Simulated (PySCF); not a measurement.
This PySCF input asks for the NMR shieldings of SMILES CC#C[SiH2][GeH2][GeH3], C3H10Ge2Si; the geometry comes from GFN2-xTB.

```python
import basis_set_exchange as bse
import numpy as np
from pyscf import gto, dft
from pyscf.prop import nmr

atoms = """
C     3.116610    1.225910    0.707346
C     2.168104    0.183303    0.390997
C     1.384435   -0.695532    0.128885
Si    0.139003   -1.980694   -0.307475
Ge   -1.733061   -0.902172   -1.248683
Ge   -2.639688    1.042183   -0.210972
H     3.597382    1.016299    1.662693
H     3.879911    1.280566   -0.068850
H     2.606233    2.186804    0.771418
H    -0.243592   -2.701019    0.914365
H     0.741430   -2.912101   -1.268423
H    -1.505694   -0.526893   -2.701627
H    -2.904961   -1.854660   -1.412695
H    -3.243361    0.783590    1.141836
H    -3.734965    1.734151   -0.972850
H    -1.635387    2.129208    0.053104
"""
names = dict.fromkeys(["C", "Si", "Ge", "H"], "pcSseg-1")
basis = {el: gto.basis.parse(bse.get_basis(n, elements=[el], fmt="nwchem")) for el, n in names.items()}
mol = gto.M(atom=atoms, basis=basis, charge=0, verbose=0)
mf = dft.RKS(mol, xc="PBE0")
mf.grids.level = 2
mf.grids.alignment = dft.numint.BLKSIZE   # the property module wants whole blocks of grid points
mf.conv_tol = 1e-9
mf.kernel()

calc = nmr.RKS(mf)   # GIAO
C = mf.mo_coeff
Co = C[:, mf.mo_occ > 0]
resp = mf.gen_response(singlet=True, hermi=2)
def vind(x):   # induced exchange potential for any number of trial vectors
    d = np.einsum("pi,xij,qj->xpq", C, 2 * x.reshape(-1, C.shape[1], Co.shape[1]), Co, optimize=True)
    return np.einsum("xpq,pi,qj->xij", resp(d - d.transpose(0, 2, 1)), C, Co, optimize=True).ravel()
mo1, _ = nmr.rhf.solve_mo1(calc, with_cphf=vind)
sigma = calc.kernel(mo1)
for i, s in enumerate(sigma):   # ppm
    w = np.linalg.eigvalsh((s + s.T) / 2)
    print("%2d %-2s iso %8.1f  s11 %8.1f  s22 %8.1f  s33 %8.1f" % (i, mol.atom_pure_symbol(i), w.mean(), *w))
```

Q: What does it print?

A: 
```
 0 C  iso    180.6  s11    171.7  s22    172.4  s33    197.8
 1 C  iso     68.9  s11    -27.4  s22    -26.2  s33    260.3
 2 C  iso    109.2  s11     26.3  s22     30.5  s33    270.8
 3 Si iso    442.0  s11    424.3  s22    444.4  s33    457.4
 4 Ge iso   1716.0  s11   1682.1  s22   1708.5  s33   1757.5
 5 Ge iso   1679.7  s11   1638.1  s22   1669.7  s33   1731.4
 6 H  iso     29.6  s11     24.6  s22     27.6  s33     36.7
 7 H  iso     29.6  s11     24.6  s22     27.7  s33     36.5
 8 H  iso     29.6  s11     24.1  s22     28.9  s33     35.8
 9 H  iso     27.2  s11     23.3  s22     25.4  s33     32.8
10 H  iso     27.1  s11     22.8  s22     25.3  s33     33.2
11 H  iso     28.3  s11     21.3  s22     22.9  s33     40.6
12 H  iso     28.4  s11     21.1  s22     22.9  s33     41.2
13 H  iso     28.4  s11     21.6  s22     22.8  s33     41.0
14 H  iso     28.3  s11     21.3  s22     22.3  s33     41.4
15 H  iso     28.4  s11     21.0  s22     23.8  s33     40.4
```

These numbers come from an equivalent density-fitted implementation of the same equations, which agrees with the script to about 0.01 ppm for H and up to a few tenths of a ppm for heavy atoms, so last digits may differ.

Relativistic effects, spin–orbit coupling among them, are left out; they matter for Ge and for the light atoms bonded to it.

Size and cost of the density-fitted run: 207 basis functions, 66 s wall time on 1 thread of an Arm Neoverse N1, shared host; peak memory 1.1 GiB.
